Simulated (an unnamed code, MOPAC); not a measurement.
Molecule: CH₂N, net charge 0, doublet state. SMILES: [N]=C
Geometry: optimised at B3LYP-D3(BJ)/def2-TZVP (unnamed code).

Wanted: vertical electron affinity to the singlet, in eV. Conventions: dispersion terms only where a functional's name holds one; UHF or UKS for open shells; no spin-orbit coupling; PM7 with its own dispersion and hydrogen-bond terms; each state is the SCF solution reached for its charge and spin; 6-31G* and kin with 6d, 5d where marked; non-relativistic. First-principles rows: single points at B3LYP-D3(BJ) geometries (unnamed code). Semi-empirical rows: differences of heats of formation at the shared geometry for vertical values. Sets without +, aug- or the D of def2-TZVPD hold no diffuse functions, which anions need.

```json
[
 {"species": "charge -1, singlet", "coefficient": "-1", "E at PBE/6-31G* (unnamed code), Eh": "-93.83938", "E at PBE/def2-TZVPD (unnamed code), Eh": "-93.91139", "heat of formation at PM7 (MOPAC), kcal/mol": "45.02"},
 {"species": "charge 0, doublet", "coefficient": "+1", "E at PBE/6-31G* (unnamed code), Eh": "-93.86036", "E at PBE/def2-TZVPD (unnamed code), Eh": "-93.90010", "heat of formation at PM7 (MOPAC), kcal/mol": "55.32"}
]
```

 1 Eh = 27.2114 eV and 1 eV = 23.0605 kcal/mol.

Work the quantity out at each level.


- PBE/6-31G*: the sum of coefficient times E is -0.02098 Eh, or -0.571 eV. Result: -0.57 eV.
- PBE/def2-TZVPD: the sum of coefficient times E is 0.01129 Eh, or 0.307 eV. Result: 0.31 eV.
- PM7: the sum of coefficient times heat of formation is 10.30 kcal/mol, or 0.45 eV.
